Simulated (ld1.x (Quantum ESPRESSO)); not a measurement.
# An all-electron radial function and its pseudo partner (Cm)

Columns: radius, all-electron u(r) and pseudo u(r) of the 7p shell (level -1.11 eV) of curium in the configuration [Rn] 5f7 6d1 7s2 7p0; PBE, scalar-relativistic, TM semilocal scheme, ld1.x (Quantum ESPRESSO) 7.5.

```
r (bohr)  all-electron   pseudo
   0.188        0.0378  -0.0070
   0.375       -0.0117  -0.0259
   0.562       -0.1094  -0.0517
   0.750       -0.0328  -0.0782
   0.938        0.0836  -0.0991
   1.125        0.1597  -0.1114
   1.312        0.1834  -0.1159
   1.500        0.1657  -0.1155
   1.688        0.1213  -0.1142
   1.875        0.0631  -0.1156
   2.062       -0.0008  -0.1224
   2.250       -0.0651  -0.1369
   2.438       -0.1263  -0.1610
   2.625       -0.1823  -0.1945
   2.812       -0.2328  -0.2352
   3.000       -0.2776  -0.2777
   3.188       -0.3165  -0.3165
   3.375       -0.3494  -0.3494
   3.562       -0.3770  -0.3770
   3.750       -0.3997  -0.3997
   3.938       -0.4175  -0.4175
   4.125       -0.4310  -0.4310
   4.312       -0.4405  -0.4405
   4.500       -0.4465  -0.4465
   4.688       -0.4494  -0.4494
   4.875       -0.4497  -0.4497
```

Problem. How many radial nodes do the two functions have?

Solution. The all-electron 7p function has n − l − 1 = 5 (the table is too coarse to show those close to the nucleus); the pseudo-wave has 0, since the states of the same l below it are removed with the core.

Problem. At about which radius was the pseudo-wave matched?

Solution. 3.20 bohr. The columns agree to 0.0005 from 3.00 bohr on; several derivatives are matched, so the curves merge somewhat inside the radius.

Problem. Is the pseudo-wave norm-conserving?

Solution. Yes: the TM semilocal scheme keeps the norm inside the radius equal to the all-electron one, which fixes the energy derivative of the logarithmic derivative at the level.

The run behind this took 3.6 s of wall time on one thread (processor not recorded).
